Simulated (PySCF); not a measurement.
All of these have the formula C6H6O2. Computed with PySCF, TDDFT B3LYP/def2-SVPD, vertical, gas phase, core orbitals frozen in the response. Geometries: PBE0-D3(BJ)/def2-SVP; one conformer of each isolated species. Triplets are in the Tamm–Dancoff approximation.

A. `CC(=O)c1ccco1`
B. `CC(=O)c1ccoc1`
C. `Oc1ccccc1O`

Lowest singlet levels (six at most, fewer where fewer were computed) with oscillator strengths:

1. 251 nm (f 0.045); 247 nm (f 0.001); 217 nm (f 0.026); 213 nm (f 0.000); 209 nm (f 0.003); 199 nm (f 0.002); T1 3.96 eV
2. 312 nm (f 0.000); 255 nm (f 0.054); 207 nm (f 0.072); 205 nm (f 0.001); 194 nm (f 0.003); 193 nm (f 0.366); T1 3.50 eV
3. 321 nm (f 0.000); 252 nm (f 0.338); 213 nm (f 0.020); 192 nm (f 0.003); 187 nm (f 0.000); 182 nm (f 0.008); T1 3.23 eV

Task: Match each spectrum to its molecule.

Result: 1 = C, 2 = B, 3 = A.
- A: S1 at 3.87 eV, HOMO-1→LUMO (98%); Löwdin shares by element: HOMO carbon 75% or more (atoms not listed hold the other 25%); LUMO carbon 46% or more, oxygen 21% or more (atoms not listed hold the other 33%); HOMO -6.96 and LUMO -1.84 eV; point group Cs, 2 of its 6 listed states under f = 0.0005.
- B: S1 at 3.98 eV, HOMO-1→LUMO (97%); Löwdin shares by element: HOMO carbon 80% or more (atoms not listed hold the other 20%); LUMO carbon 55% or more, oxygen 22% or more (atoms not listed hold the other 23%); HOMO -6.95 and LUMO -1.59 eV; point group Cs, 1 of its 6 listed states under f = 0.0005.
- C: S1 at 4.95 eV, HOMO→LUMO (80%), HOMO-1→LUMO+2 (19%); Löwdin shares by element: HOMO carbon 48% or more, oxygen 16% or more (atoms not listed hold the other 36%); LUMO carbon 66% or more (atoms not listed hold the other 34%); HOMO -6.07 and LUMO -0.39 eV; point group Cs, 1 of its 6 listed states under f = 0.0005.
A and B have S1 within 0.12 eV of each other; their strongest listed levels stand at 4.93 eV (f 0.338) and 6.44 eV (f 0.366).

Timing: 3 timed runs behind this (TDDFT B3LYP/def2-SVPD; inputs of 14 atoms) took 1.8 to 3.2 min of wall time each, on one thread (processor not recorded).
